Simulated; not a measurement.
Relaxation path of H6Si4 (drawn as [SiH][SiH]1[SiH2][SiH2]1). Calculation: PBE0/def2-TZVP, restricted.

```xyz
10

Si     2.3663    -0.7029     0.7727
Si    -0.7370     1.2218     0.1014
Si    -1.2998    -0.9405     0.1938
Si     0.6790    -0.3349    -0.6429
H      3.4299     0.2822     0.5275
H     -1.4140     1.9732    -0.9657
H     -0.3564     1.8002     1.3985
H     -1.2224    -1.5250     1.5408
H     -2.2788    -1.3503    -0.8238
H      0.8333    -0.4238    -2.1025
```
Charge 0, spin multiplicity 1.

Energy above the end point at the optimiser's evaluations (trial steps that it rejected included):

```csv
evaluation,kcal/mol
1,48.59
4,31.33
7,23.17
10,17.93
13,17.31
16,17.23
19,17.14
22,14.91
25,4.26
28,0.09
31,0.00
34,0.00
```

Distances along the way (Å):

| evaluation | Si2–Si4 | Si1–Si2 |
|---|---|---|
| 1 | 2.23 | 3.71 |
| 7 | 2.46 | 2.94 |
| 14 | 2.58 | 2.47 |
| 20 | 2.70 | 2.44 |
| 27 | 3.18 | 2.30 |
| 34 | 3.22 | 2.31 |

Outcome: it rearranges (lost Si2–Si4; formed Si1–Si2), SMILES [SiH]1=[SiH][SiH2][SiH2]1; minimum (C2v). On the way the run lingered on a plateau 17.3 kcal/mol above its end.
